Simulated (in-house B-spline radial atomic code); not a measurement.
Ionisation energies along the 51-electron series, configuration [Kr] 4d10 4f5, as differences of self-consistent energies. Dirac energy differences include first-order Breit, QED and recoil terms. NIST's values go from ground level to ground level; the uncertainty of those that are theory runs from under 0.1 % in few-electron ions to several per cent in heavy many-electron ones. Computed with a radial B-spline atomic code at the basis-set limit: Dirac-Hartree-Fock, average of the configuration, finite nuclei.

For ions that NIST doesn't list, the configuration is carried over from the isoelectronic series.

| ion | configuration after | ionisation energy (eV) | IE/(q+1)² (eV) | Breit and QED recoil part (eV) | tabulated value (eV) | tabulated kind | computed minus tabulated (eV) |
| --- | --- | --- | --- | --- | --- | --- | --- |
| Th39+ | [Kr] 4d10 4f4 | 1742.9 | 1.0893 | -0.18945 | 1760 | tabulated theory | -17 |
| Pa40+ | [Kr] 4d10 4f4 | 1824.0 | 1.0851 | -0.22076 | 1830 | tabulated theory | -6 |
| U41+ | [Kr] 4d10 4f4 | 1906.7 | 1.0809 | -0.25403 | 1910 | tabulated theory | -3 |
| Np42+ | [Kr] 4d10 4f4 | ? | ? | ? | ? | tabulated theory | ? |
| Pu43+ | [Kr] 4d10 4f4 | 2077.4 | 1.073 | -0.32628 | 2070 | tabulated theory | 7 |
| Am44+ | [Kr] 4d10 4f4 | 2165.3 | 1.0693 | -0.36538 | 2160 | tabulated theory | 5 |
| Cm45+ | [Kr] 4d10 4f4 | 2254.9 | 1.0656 | -0.40646 | 2240 | tabulated theory | 15 |
| Bk46+ | [Kr] 4d10 4f4 | 2346.2 | 1.0621 | -0.44968 | 2320 | tabulated theory | 26 |
| Cf47+ | [Kr] 4d10 4f4 | 2439.2 | 1.0587 | -0.49502 | 2410 | tabulated theory | 29 |
| Es48+ | [Kr] 4d10 4f4 | 2534.0 | 1.0554 | -0.54252 | 2490 | tabulated theory | 44 |
| Fm49+ | [Kr] 4d10 4f4 | ? | ? | ? | ? | tabulated theory | ? |
| Md50+ | [Kr] 4d10 4f4 | 2728.5 | 1.049 | -0.6442 | 2680 | tabulated theory | 49 |
| No51+ | [Kr] 4d10 4f4 | 2828.4 | 1.046 | -0.69845 | 2760 | tabulated theory | 68 |
| Lr52+ | [Kr] 4d10 4f4 | 2930.0 | 1.0431 | -0.75507 | 2860 | tabulated theory | 70 |
| Rf53+ | [Kr] 4d10 4f4 | ? | ? | ? | - | - | - |
| Db54+ | [Kr] 4d10 4f4 | 3138.2 | 1.0374 | -0.87546 | - | - | - |
| Sg55+ | [Kr] 4d10 4f4 | 3244.9 | 1.0347 | -0.93935 | - | - | - |
| Bh56+ | [Kr] 4d10 4f4 | 3353.2 | 1.0321 | -1.0058 | - | - | - |
| Hs57+ | [Kr] 4d10 4f4 | 3463.3 | 1.0295 | -1.0748 | - | - | - |
| Mt58+ | [Kr] 4d10 4f4 | 3575.1 | 1.027 | -1.1464 | - | - | - |

(1) Fill in the row of Np42+.

(2) Fill in the row of Fm49+.

(3) Fill in the row of Rf53+.

Where a p, d or f electron is removed, the computed value is a mean over both j, so part of the spin-orbit splitting enters the gap to the tabulated one, beside averaging over terms, missing correlation and the tabulated value's own uncertainty.

Results:

(1) ionisation energy (eV): 1991.2; IE/(q+1)² (eV): 1.0769; Breit and QED recoil part (eV): -0.28912; tabulated value (eV): 1990; computed minus tabulated (eV): 1.

(2) ionisation energy (eV): 2630.4; IE/(q+1)² (eV): 1.0522; Breit and QED recoil part (eV): -0.59224; tabulated value (eV): 2590; computed minus tabulated (eV): 40.

(3) ionisation energy (eV): 3033.2; IE/(q+1)² (eV): 1.0402; Breit and QED recoil part (eV): -0.81404.

Cost: 40 timed runs behind this needed 0.54 to 1.5 s of wall time each (median 0.86 s), on one thread (processor not recorded).
